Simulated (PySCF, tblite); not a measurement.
Isomers of C3H14N2Si3. All values are computed: GFN2-xTB (tblite) harmonic vibrations without scaling, gas phase. Errors from tens to a few hundred cm⁻¹ against measured bands are possible. Modes of hydrogen on silicon can be 10 to 20 % off. One conformer each.

Electronic energies: PBE0/pcSseg-1 single points on the GFN2-xTB geometries (PySCF, gas phase).

| SMILES | electronic energy, lowest = 0 (kJ/mol) |
| --- | --- |
| C=N[SiH2]N(C)[SiH2]C[SiH3] | 87.2 |
| C=N[SiH2]N([SiH3])[SiH2]CC | 18.9 |
| C=C[Si@@H]([SiH2]N)N(C)[SiH3] | 94.0 |
| C=C[Si@@H](N)C[SiH2]N[SiH3] | 0.0 |

Q: How do GFN2-xTB zero-point energies change the relative energies?

A: 
```tsv
SMILES	ZPE (kJ/mol)	of it from modes above 1550 cm⁻¹	electronic (kJ/mol)	with ZPE, lowest = 0 (kJ/mol)	lowest mode (cm⁻¹)	rings
C=C[Si@@H](N)C[SiH2]N[SiH3]	414.6	243.0	0.0	0.0	19i	0
C=N[SiH2]N([SiH3])[SiH2]CC	414.1	228.7	18.9	18.3	7i	0
C=N[SiH2]N(C)[SiH2]C[SiH3]	411.0	227.4	87.2	83.6	23	0
C=C[Si@@H]([SiH2]N)N(C)[SiH3]	417.2	238.0	94.0	96.5	22	0
```

The zero-point energies span 6.2 kJ/mol, from `C=N[SiH2]N(C)[SiH2]C[SiH3]` to `C=C[Si@@H]([SiH2]N)N(C)[SiH3]`. Slightly imaginary modes are left out of the zero-point energy: `C=C[Si@@H](N)C[SiH2]N[SiH3]` 19.2i cm⁻¹ and `C=N[SiH2]N([SiH3])[SiH2]CC` 7.2i cm⁻¹. The order is unchanged.

Q: And how do the electronic energies of GFN2-xTB itself compare?

A: `C=C[Si@@H](N)C[SiH2]N[SiH3]` 116.3; `C=N[SiH2]N([SiH3])[SiH2]CC` 0.0; `C=N[SiH2]N(C)[SiH2]C[SiH3]` 84.0; `C=C[Si@@H]([SiH2]N)N(C)[SiH3]` 126.0 kJ/mol, lowest = 0. Against the energies above, taken from the same isomer `C=C[Si@@H](N)C[SiH2]N[SiH3]`, the largest difference is 135.2 kJ/mol.

Wall-clock times with 22 atoms in the input: PBE0/pcSseg-1 NMR shielding in PySCF (4 runs), 55 s to 1.9 min each. They ran on one thread of Arm Neoverse N1 or Arm Neoverse V1. The times give a sense of scale. The hosts were shared with other jobs, which can slow a run.
